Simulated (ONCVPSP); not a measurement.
Transferability test, ONCV potential for radium (Ra)

Ra, optimised norm-conserving Vanderbilt (ONCV), made with ONCVPSP 4.0.1 (PBE, scalar-relativistic). Core [Xe] 4f14 5d10, reference 6s2 6p6 7s2. Waves: 6s+7s: rc 3.10 bohr, ncon 4, nbas 8, qcut 4.2 1/bohr, 3 projectors, debl 1.2 Ha; 6p: rc 2.10 bohr, ncon 5, nbas 9, qcut 3.7 1/bohr, 2 projectors, debl 0.3 Ha; d scattering state at 0.03 Ha: rc 3.20 bohr, ncon 4, nbas 8, qcut 2.7 1/bohr, 3 projectors, debl 4 Ha. Local part: polynomial inside 2.00 bohr (lpopt 5, dvloc0 0 Ha). Core correction: Teter function, fcfact 4.5, rcfact 1.35.

In the p channel the program set the typed energies aside and used -0.609, 0.250 Ha. In the d channel the program set the typed energies aside and used 0.050, 4.050, 8.050 Ha.

Energies are relative to the spin-unpolarised reference configuration 6s2 6p6 7s2; without spin polarisation the order of configurations can differ from experiment.

```
valence configuration  charge  ΔE all-electron (eV)  error AE − PS (meV)
          6s2 6p6 7s1      +1                 5.446                 -1.6
          6s2 6p6 7s0      +2                15.593                 -8.8
```

Q: What are ΔE and the potential's error for 6s2 6p6 7s1.5?

A: ΔE = 2.169 eV all-electron; the error (AE − PS) is -0.5 meV.

Q: What are ΔE and the potential's error for 6s2 6p5 7s2?

A: ΔE = 20.798 eV all-electron; the error (AE − PS) is -28 meV.

Note: no bound ghost flagged; GHOST(+) flagged for s at 92.3 eV, d at 93.3 eV, p at 120.8 eV, d at 304.9 eV, d at 485.2 eV.

Timing: the ONCVPSP run behind this took 4.8 s (wall time) on one thread (processor not recorded).
